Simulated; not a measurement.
Relaxations of different proposals for one formula. [GeH3O3]+. Multiplicity 1 throughout.

Start A:

```xyz
7

O     -1.1010    -0.9613    -0.6137
Ge     0.1274    -0.0855     0.0365
O     -0.0880     1.5550     0.2029
O      1.4300    -1.0116     0.4365
H     -1.9467    -0.5704    -0.8861
H     -0.7616     2.0279     0.7117
H      2.3398    -0.9542     0.1123
```
Charge +1, spin multiplicity 1.

Method: PBE/def2-TZVP, restricted.

|  | start | first stationary point | final structure | point group; torsions O1-Ge2-O3-H6, O1-Ge2-O4-H7 (°) | ΔE (kcal/mol) |
|---|---|---|---|---|---|
| A | torsions set: O1-Ge2-O3-H6 = 60 deg, O1-Ge2-O4-H7 = 120 deg | minimum | same bonds | Cs; 0, -180 | 0.0 |
| B | torsions set: O1-Ge2-O3-H6 = 180 deg, O1-Ge2-O4-H7 = 180 deg | minimum | same bonds | Cs; 180, 180 | 0.0 |
| C | torsions set: O1-Ge2-O3-H6 = 0 deg, O1-Ge2-O4-H7 = 60 deg | minimum | same bonds | Cs; 0, 0 | 0.0 |
| D | torsions set: O1-Ge2-O3-H6 = -60 deg, O1-Ge2-O4-H7 = 120 deg | minimum | same bonds | Cs; 0, 180 | 0.0 |
| E | reference geometry (rough xTB geometry) | minimum | same bonds | Cs; -180, 180 | 0.0 |

ΔE is the electronic energy of the final structure above the lowest one found. Bonds are judged by distance (1.2 times the sum of covalent radii, 1.32 for bridging hydrogen, 1.5 where pieces are held stiffly; atoms across a flat four-ring of two O, N, S or halogen bridges, and doubly bridged s-block atoms, are not joined). An optimiser finds the nearest stationary point, so a lower structure may exist.
